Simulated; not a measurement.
Results of a calculation; reference values are marked as such.
Kr23+, 13 electrons, occupied as [Ne] 3s2 3p1 (the NIST ground configuration).

Code: a radial shooting solver on a logarithmic mesh with Libxc functionals. Model: scalar-relativistic Kohn-Sham, PBE, spin-unpolarised, spherical densities, finite nucleus; Fermi nuclear charge, rms radius 4.1884 fm.

Energy parts (eV):
total: -66708.579
kinetic: 68447.787
electron-nucleus: -145284.635
Hartree: 11871.911
exchange-correlation: -1743.642

Orbitals (lengths in bohr, moments of r in powers of bohr):
orbital,occ.,eigenvalue (eV),<r^2>,<r>,<r^4>
1s,2,-15211.47,0.002317,0.04147,0.00001383
2s,2,-2872.958,0.03845,0.1809,0.002513
2p,6,-2666.509,0.03017,0.1574,0.001784
3s,2,-1081.977,0.2303,0.4503,0.07746
3p,1,-1016.382,0.2214,0.4385,0.07415

The highest occupied level is 3p at -1016.4 eV. For comparison, the ionisation energy in NIST's Atomic Spectra Database is 1042 eV (semi-empirical). In exact Kohn-Sham theory the highest level is minus the ionisation energy, but local and semilocal functionals leave it too shallow, through self-interaction and a potential that decays too fast; potentials with the right tail come closer. The electron density at the nucleus is 5.056e+04 e/bohr^3 (large components only). Summed over all electrons, <r^2> = 0.9446 bohr^2, which gives a Langevin (diamagnetic) susceptibility term of -0.748 x 10^-6 cm^3/mol. The density falls to 0.001 e/bohr^3 at r = 1.13 bohr.

Beside tabulated values, note that spin-unpolarised runs miss the spin-polarisation part of the exchange energy of open shells.

The run behind this needed 0.08 s on one thread (processor not recorded).
